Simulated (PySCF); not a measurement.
# Bond energies at PBE0/def2-SVP beside a composite method

PySCF, lowest determinants of a PBE0 search. The composite is CCSD(T) extrapolated to the basis-set limit from two correlation-consistent sets, with core-valence (CV) and scalar-relativistic (SR) terms as its label shows; it has no spin–orbit coupling and nothing beyond (T).

```csv
species,state (unpaired electrons),De PBE0 (eV),De composite (eV),composite,dissociates to
PbH,doublet (π ↑),2.39,2.53,CCSD(T)/CBS(DT),H + Pb
SeO,triplet (π ↑↑),4.37,4.54,CCSD(T)/CBS(TQ)+CV,Se + O
CdC,triplet (π ↑↑),1.00,0.82,CCSD(T)/CBS(DT),Cd + C
GaC,"quartet (σ ↑, π ↑↑)",3.34,3.12,CCSD(T)/CBS(DT),Ga + C
LiI,singlet (closed shell),3.70,3.95,CCSD(T)/CBS(TQ)+CV,Li + I
AtN,triplet (π ↑↑),1.59,1.65,CCSD(T)/CBS(TQ)+CV,At + N
PbO,singlet (closed shell),4.33,5.14,CCSD(T)/CBS(DT)+CV,Pb + O
ICl,singlet (closed shell),2.19,2.43,CCSD(T)/CBS(TQ)+CV,I + Cl
```

Q: Does PBE0 bind more or less than the composite, by how much on average, and where is the difference largest?

A: PBE0/def2-SVP binds less on average, method and basis taken together: the mean signed difference is -0.16 eV and the mean absolute one 0.26 eV; it is largest for PbO (-0.81 eV).

The molecules are drawn from runs that passed checks on state, spin purity and fit, so the hardest cases are missing and the errors look smaller than over all diatomics.

Correlated steps freeze the inner cores (4 to 14 orbitals); shallow outer-core shells are correlated. These are scalar-relativistic numbers at best; spin–orbit coupling would shift them, the dissociation energy most. Where the molecule has an RHF reference, its open-shell atoms are computed with UHF. The CCSD T1 diagnostic is raised in AtN, CdC, GaC, PbO, a sign that a single reference may not be enough there. States were picked by a PBE0 search and need not be the measured ground states.
